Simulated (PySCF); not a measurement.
**Stretching ThC**

Set-up: Th ANO-RCC-VDZP, C ANO-RCC-VDZP; spin-free X2C with a Gaussian nucleus (PySCF 2.14). Energies in eV from Th (6d2 7s2) + C in their ground configurations at the same level. State: triplet, about 0.3 electrons in the 5f shell (Mulliken).

```
R (Å)     PBE
1.700  -3.700
1.779  -4.706
1.858  -5.289
1.918  -5.517
1.977  -5.607
2.036  -5.587
2.115  -5.432
2.214  -5.091
2.333  -4.552
2.491  -3.747
```

Problem. Put a parabola through the three lowest points of the PBE curve and estimate Re, k and ωe (reduced mass 11.41 u; 1 eV/Å² = 0.16022 mdyn/Å; ωe = 1302.8·√(k/μ) cm⁻¹).

Solution. Through R = 1.918, 1.977, 2.036 Å the second-order coefficient is 15.8 eV/Å², so Re ≈ 1.996 Å, k ≈ 5.06 mdyn/Å and ωe ≈ 868 cm⁻¹. A polynomial fit of higher order to the unrounded PBE energies gives Re = 1.994 Å, k = 4.62 mdyn/Å, ωe = 829 cm⁻¹; anharmonicity and rounding make the difference.

The higher-order fit for each curve: PBE: Re = 1.994 Å, ωe = 829 cm⁻¹, De = 5.61 eV.

⟨S²⟩ of the unrestricted solution departs from its pure value on part of the curve, where spin states mix. Spin–orbit coupling is left out, which matters for elements this heavy, above all for dissociation energies. The state is the lowest single determinant that the PBE0 search found; with open d or f shells the true ground state can be another one.
